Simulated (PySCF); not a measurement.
PBE against PBE0 for molecules with a metal or metalloid centre: HOMO–LUMO gap of the Kohn–Sham levels.

Values in eV, from PySCF. Where two bases are given, the first is that of PBE. PBE0 is a level with its own limits.

```tsv
system	basis	PBE	PBE0	PBE − PBE0
Al(Cl)(SiH3)2 singlet	def2-TZVP	3.24	4.98	-1.74
B(F)(Vi)2 singlet	def2-TZVP	4.34	6.38	-2.03
B(H)(Me)2 singlet	def2-TZVP	5.59	8.02	-2.43
Si(H)3(F) singlet	def2-TZVP	7.25	9.61	-2.36
B(H)(I)2 singlet	def2-TZVP	3.34	5.27	-1.92
Sn(F)(SiH3) singlet	def2-TZVP	1.68	3.35	-1.67
Al2(mu-OH)2(Cl)4 singlet	def2-TZVP	5.86	8.16	-2.30
Mn(CO)5(Me) singlet	def2-TZVP	4.49	6.80	-2.31
Si(CCH)(H)2(NMe2) singlet	def2-TZVP	3.99	6.23	-2.24
Sn(Me)(OH)(OMe)2 singlet	def2-SVP	4.01	6.60	-2.59
Si(Cl)2(GeH3)(OH) singlet	def2-TZVP	6.26	8.31	-2.05
Be(Et)(iPr) singlet	def2-SVP	5.22	7.34	-2.12
F[SiH2]c1ccc([SiH](Cl)Cl)cc1 singlet	def2-SVP	4.63	6.46	-1.83
Be(H)(SiMe3) singlet	def2-TZVP	4.12	6.05	-1.93
Sn(H)(Cl)(Et)2 singlet	def2-SVP	5.37	7.51	-2.14
Si(Cl)(H)(OSiH3)2 singlet	def2-TZVP	6.50	8.84	-2.34
Si(Vi)(OMe)2(NH2) singlet	def2-SVP	4.73	7.30	-2.56
Ge(H)(F)2(Cl) singlet	def2-TZVP	6.56	9.10	-2.55
Al(H)(Me)(OMe) singlet	def2-TZVP	5.01	7.20	-2.19
Si(Et)2(OH)(NH2) singlet	def2-SVP	6.02	8.47	-2.45
Si(OH)2(OMe)(SH) singlet	def2-TZVP	5.81	8.01	-2.20
Cd(SMe)(SeH) singlet	def2-TZVP	3.39	5.34	-1.94
Te(iPr)(SMe) singlet	def2-TZVP	2.97	4.82	-1.85
[SiH3]/C=C/[SiH](Cl)Cl singlet	def2-TZVP	4.84	6.93	-2.09
```

The mean difference from PBE0 is -2.16 eV (median -2.17) and the mean absolute one 2.16 eV (median 2.17); PBE lies above in 0 and below in 24 of 24 cases. It is closest for Sn(F)(SiH3) singlet (-1.67), Al(Cl)(SiH3)2 singlet (-1.74), F[SiH2]c1ccc([SiH](Cl)Cl)cc1 singlet (-1.83) and furthest off for Sn(Me)(OH)(OMe)2 singlet (-2.59), Si(Vi)(OMe)2(NH2) singlet (-2.56), Ge(H)(F)2(Cl) singlet (-2.55).
